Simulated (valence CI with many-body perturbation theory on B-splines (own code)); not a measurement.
## E1 line list for No⁷¹⁺

Calculated by valence CI with perturbative core correlation (CI+MBPT): three valence electrons over a frozen Dirac-Fock core [Ar] 3d10, radial functions for each j: 11 s, 11 p, 10 d, 8 f, 5 g, 2 h, with the one-electron correlation potential Σ1 (screened to all orders), the two-electron term Σ2, the three-electron term Σ3, Breit, model QED; selected single and double excitations, second order for the rest, scaled by the run's own slope (own B-spline code, finite nucleus).

The last digits are not significant, and no measured levels were compared; by estimate large intervals hold to a few tenths of a per cent, small ones and those within an open d or f shell to about a per cent.

Lines 51 to 100 of 554 in falling wavelength, among levels below 2386.6 eV, chosen from the strongest by gf and those to the six lowest levels. Wavelengths and rates use the calculated energies. Electric multipoles are in the length gauge, E1 and E2 with the static RPA response of the core. Weak lines are less certain than strong ones. Lines between different terms over intervals too small for the method are left out, as are lines whose strength nearly cancels. Where a level lies close to another of its J and parity, the split of strength between their lines is uncertain. The highest levels of a list are the least certain.

Levels are named by their leading jj configuration (3d3/2^4 stands for four electrons in 3d with j = 3/2), which in mixed levels can hold well under half, so a name can repeat and another be missing. Letters in brackets count levels of one name in rising energy.

| λ vac (nm) | Upper | Lower | A (s⁻¹) | S (a.u.) with core polarisation | S without |
| --- | --- | --- | --- | --- | --- |
| 5.258 | (4s 4p1/2 4d3/2) J=5/2 | (4s 4p1/2 4p3/2) J=3/2 [b] | 1.26e+10 | 5.41e-03 | 5.67e-03 |
| 5.166 | (4s 4p1/2 4d3/2) J=3/2 [a] | (4s 4p1/2 4p3/2) J=5/2 | 1.57e+10 | 4.27e-03 | 4.47e-03 |
| 4.966 | (4p1/2 4d3/2 4d5/2) J=9/2 | (4p1/2 4p3/2 4d5/2) J=9/2 | 9.23e+10 | 5.58e-02 | 5.83e-02 |
| 4.888 | (4s 4p1/2 4d3/2) J=5/2 | (4s 4p1/2 4p3/2) J=5/2 | 5.78e+10 | 2.00e-02 | 2.08e-02 |
| 4.878 | (4s 4p1/2 4d3/2) J=3/2 [a] | (4s 4p1/2 4p3/2) J=3/2 [a] | 1.54e+10 | 3.53e-03 | 3.68e-03 |
| 4.868 | (4p1/2 4d3/2 4f5/2) J=9/2 | (4p1/2 4d3/2 4d5/2) J=9/2 | 7.00e+10 | 3.98e-02 | 4.15e-02 |
| 4.836 | (4s 4p1/2 4d3/2) J=1/2 | (4s 4p1/2 4p3/2) J=3/2 [b] | 5.19e+09 | 5.79e-04 | 5.99e-04 |
| 4.757 | (4s 4p1/2 4d3/2) J=3/2 [b] | (4s 4p1/2 4p3/2) J=3/2 [b] | 1.21e+10 | 2.58e-03 | 2.69e-03 |
| 4.630 | (4s 4p1/2 4d3/2) J=5/2 | (4s 4p1/2 4p3/2) J=3/2 [a] | 1.46e+09 | 4.29e-04 | 4.45e-04 |
| 4.629 | (4s^2 4d3/2) J=3/2 | (4s^2 4p3/2) J=3/2 | 3.14e+10 | 6.15e-03 | 6.38e-03 |
| 4.453 | (4s 4p1/2 4d3/2) J=3/2 [b] | (4s 4p1/2 4p3/2) J=5/2 | 8.04e+08 | 1.40e-04 | 1.42e-04 |
| 4.346 | (4s 4d5/2 4f7/2) J=7/2 [a] | (4s 4d5/2^2) J=7/2 | 1.12e+11 | 3.63e-02 | 3.77e-02 |
| 4.300 | (4s 4p1/2 4d3/2) J=1/2 | (4s 4p1/2 4p3/2) J=3/2 [a] | 1.69e+10 | 1.33e-03 | 1.39e-03 |
| 4.257 | (4s 4p3/2 4f7/2) J=7/2 [b] | (4s 4p3/2 4d5/2) J=5/2 [b] | 2.06e+11 | 6.27e-02 | 6.51e-02 |
| 4.238 | (4s 4p1/2 4d3/2) J=3/2 [b] | (4s 4p1/2 4p3/2) J=3/2 [a] | 3.40e+10 | 5.11e-03 | 5.31e-03 |
| 4.229 | (4p1/2 4p3/2 4f7/2) J=7/2 [a] | (4p1/2 4p3/2 4d5/2) J=5/2 [b] | 1.73e+11 | 5.16e-02 | 5.36e-02 |
| 4.220 | (4s 4d5/2 4f7/2) J=9/2 [a] | (4s 4d5/2^2) J=9/2 | 1.56e+11 | 5.79e-02 | 6.01e-02 |
| 4.215 | (4p1/2 4p3/2 4f7/2) J=9/2 [b] | (4p1/2 4p3/2 4d5/2) J=7/2 [b] | 1.79e+11 | 6.62e-02 | 6.86e-02 |
| 4.209 | (4s 4p3/2 4f7/2) J=3/2 | (4s 4p3/2 4d5/2) J=1/2 | 3.10e+11 | 4.57e-02 | 4.74e-02 |
| 4.201 | (4s 4d5/2 4f7/2) J=3/2 [a] | (4s 4d5/2^2) J=3/2 | 2.83e+11 | 4.15e-02 | 4.30e-02 |
| 4.171 | (4p1/2 4p3/2 4f7/2) J=3/2 | (4p1/2 4p3/2 4d5/2) J=1/2 | 2.58e+11 | 3.69e-02 | 3.83e-02 |
| 4.151 | (4p1/2 4p3/2 4f7/2) J=5/2 [b] | (4p1/2 4p3/2 4d5/2) J=3/2 [b] | 2.48e+11 | 5.25e-02 | 5.45e-02 |
| 4.150 | (4s 4p3/2 4f7/2) J=9/2 [a] | (4s 4p3/2 4d5/2) J=7/2 [a] | 1.87e+11 | 6.59e-02 | 6.84e-02 |
| 4.145 | (4s 4d3/2 4f7/2) J=7/2 [b] | (4s 4d3/2 4d5/2) J=5/2 [b] | 2.72e+11 | 7.64e-02 | 7.94e-02 |
| 4.130 | (4s 4d5/2 4f7/2) J=5/2 [a] | (4s 4d5/2^2) J=5/2 | 3.76e+11 | 7.84e-02 | 8.15e-02 |
| 4.130 | (4s 4d3/2 4f7/2) J=5/2 [b] | (4s 4d3/2 4d5/2) J=3/2 [b] | 2.28e+11 | 4.75e-02 | 4.93e-02 |
| 4.129 | (4s 4d3/2 4f7/2) J=3/2 | (4s 4d3/2 4d5/2) J=1/2 | 3.72e+11 | 5.17e-02 | 5.37e-02 |
| 4.114 | (4s 4p1/2 4f7/2) J=7/2 [b] | (4s 4p1/2 4d5/2) J=5/2 [b] | 4.46e+11 | 1.23e-01 | 1.27e-01 |
| 4.113 | (4s 4p1/2 4f7/2) J=5/2 | (4s 4p1/2 4d5/2) J=3/2 | 5.57e+11 | 1.15e-01 | 1.19e-01 |
| 4.106 | (4s 4p3/2 4f7/2) J=5/2 [b] | (4s 4p3/2 4d5/2) J=3/2 [b] | 3.31e+11 | 6.79e-02 | 7.04e-02 |
| 4.096 | (4s 4p3/2 4f7/2) J=7/2 [a] | (4s 4p3/2 4d5/2) J=5/2 [a] | 2.30e+11 | 6.23e-02 | 6.47e-02 |
| 4.090 | (4s 4p3/2 4f7/2) J=5/2 [a] | (4s 4p3/2 4d5/2) J=3/2 [a] | 3.80e+11 | 7.70e-02 | 8.00e-02 |
| 4.089 | (4s 4d5/2 4f7/2) J=1/2 | (4s 4d5/2^2) J=1/2 | 6.23e+11 | 4.21e-02 | 4.38e-02 |
| 4.065 | (4s 4d5/2 4f7/2) J=11/2 [a] | (4s 4d5/2^2) J=9/2 | 1.21e+11 | 4.80e-02 | 4.98e-02 |
| 4.064 | (4s^2 4f7/2) J=7/2 | (4s^2 4d5/2) J=5/2 | 5.73e+11 | 1.52e-01 | 1.58e-01 |
| 4.061 | (4s 4d5/2 4f7/2) J=3/2 [b] | (4s 4d5/2^2) J=1/2 | 4.54e+11 | 6.00e-02 | 6.23e-02 |
| 4.059 | (4s 4d3/2 4f7/2) J=5/2 [b] | (4s 4d3/2 4d5/2) J=5/2 [b] | 1.55e+11 | 3.06e-02 | 3.18e-02 |
| 4.057 | (4p1/2^2 4f7/2) J=7/2 | (4p1/2^2 4d5/2) J=5/2 | 4.21e+11 | 1.11e-01 | 1.15e-01 |
| 4.055 | (4s 4d5/2 4f7/2) J=5/2 [b] | (4s 4d5/2^2) J=3/2 | 8.20e+11 | 1.62e-01 | 1.68e-01 |
| 4.052 | (4s 4p1/2 4f7/2) J=7/2 [a] | (4s 4p1/2 4d5/2) J=5/2 [a] | 5.11e+11 | 1.34e-01 | 1.39e-01 |
| 4.043 | (4s 4d3/2 4f7/2) J=7/2 [b] | (4s 4d3/2 4d5/2) J=7/2 [b] | 1.22e+11 | 3.19e-02 | 3.32e-02 |
| 4.042 | (4s 4p1/2 4f7/2) J=9/2 | (4s 4p1/2 4d5/2) J=7/2 | 4.23e+11 | 1.38e-01 | 1.43e-01 |
| 4.037 | (4p1/2 4p3/2 4f7/2) J=7/2 [b] | (4p1/2 4p3/2 4d5/2) J=5/2 [a] | 3.38e+11 | 8.78e-02 | 9.11e-02 |
| 4.033 | (4s 4d3/2 4f7/2) J=5/2 [a] | (4s 4d3/2 4d5/2) J=3/2 [a] | 3.85e+11 | 7.48e-02 | 7.77e-02 |
| 4.031 | (4p1/2 4p3/2 4f7/2) J=5/2 [a] | (4p1/2 4p3/2 4d5/2) J=3/2 [a] | 4.59e+11 | 8.91e-02 | 9.25e-02 |
| 4.028 | (4s 4d5/2 4f7/2) J=7/2 [b] | (4s 4d5/2^2) J=5/2 | 6.83e+11 | 1.76e-01 | 1.83e-01 |
| 4.027 | (4s 4d5/2 4f7/2) J=9/2 [b] | (4s 4d5/2^2) J=7/2 | 1.44e+12 | 4.63e-01 | 4.82e-01 |
| 4.020 | (4s 4d3/2 4f7/2) J=7/2 [a] | (4s 4d3/2 4d5/2) J=5/2 [a] | 3.44e+11 | 8.83e-02 | 9.17e-02 |
| 4.015 | (4s 4d3/2 4f7/2) J=9/2 [b] | (4s 4d3/2 4d5/2) J=7/2 [b] | 3.60e+11 | 1.15e-01 | 1.19e-01 |
| 4.002 | (4s 4p3/2 4f5/2) J=7/2 [b] | (4s 4p3/2 4d5/2) J=5/2 [a] | 1.52e+11 | 3.84e-02 | 3.99e-02 |

The run behind this took 2 min (wall time) on one thread of Arm Neoverse V1. The host was shared with other jobs.
